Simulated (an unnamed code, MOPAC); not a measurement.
(NH2SiO1.5)8 cube, neutral singlet in the gas phase. 

Cartesian coordinates (Å):
```xyz
44

Si     2.1754     0.0190     1.6461
Si    -0.0410     2.2652     1.5945
Si    -2.2312    -0.0319     1.5571
Si    -0.0046    -2.2700     1.5570
Si     2.2859     0.0044    -1.5344
Si     0.1236     2.2813    -1.5497
Si    -2.1391     0.0590    -1.5985
Si     0.0719    -2.2278    -1.5916
O      1.4014     1.4747     1.8131
O      1.1430    -1.2085     2.1035
O      2.6064    -0.2745     0.0735
O     -1.2517     1.2127     2.0434
O     -0.2337     2.7177     0.0112
O     -1.4864    -1.5092     1.6599
O     -2.6531     0.2450    -0.0337
O      0.2494    -2.7249    -0.0184
O      1.5810     1.5017    -1.6617
O      1.2855    -1.2039    -2.0719
O     -1.0690     1.2371    -2.0623
O     -1.3784    -1.4200    -1.7258
N      3.5937     0.1122     2.6073
H      4.1618    -0.7307     2.7156
H      3.5125     0.6099     3.4963
N     -0.0497     3.7102     2.5172
H     -0.2135     3.6605     3.5243
H     -0.5284     4.5129     2.1051
N     -3.5800    -0.0820     2.6218
H     -4.1560    -0.9263     2.5907
H     -4.1730     0.7498     2.6703
N      0.0973    -3.7030     2.4978
H     -0.3900    -4.5281     2.1419
H     -0.0323    -3.6187     3.5085
N      3.6698     0.0013    -2.5498
H      4.1444    -0.8957    -2.6777
H      4.3555     0.7462    -2.4038
N      0.2492     3.7141    -2.4846
H     -0.5540     4.3461    -2.5046
H      0.6589     3.6242    -3.4169
N     -3.5238     0.2121    -2.6068
H     -4.3151    -0.4056    -2.4113
H     -3.3584     0.2654    -3.6147
N      0.1848    -3.6294    -2.5781
H      0.2555    -3.4846    -3.5878
H     -0.4446    -4.4081    -2.3722
```
Charge 0, multiplicity 1.

All levels are single points at this geometry (PBE-D3(BJ)/def2-SVP); Pople sets use spherical d functions. Orbital energies aren't observables, and empty levels follow the basis.

PBE0-D3(BJ)/def2-SVP in the unnamed code gives HOMO (eV) = -7.17.

Task: Estimate the HOMO (eV) from each of these levels: PBE-D3(BJ)/def2-SVP in the unnamed code; AM1 in MOPAC; PM3 in MOPAC; PM6 in MOPAC; PM7 in MOPAC.

Result: 
| level | HOMO (eV) |
|---|---|
| PBE-D3(BJ)/def2-SVP in the unnamed code | -5.53 |
| AM1 in MOPAC | -9.71 |
| PM3 in MOPAC | -7.33 |
| PM6 in MOPAC | -9.07 |
| PM7 in MOPAC | -9.27 |
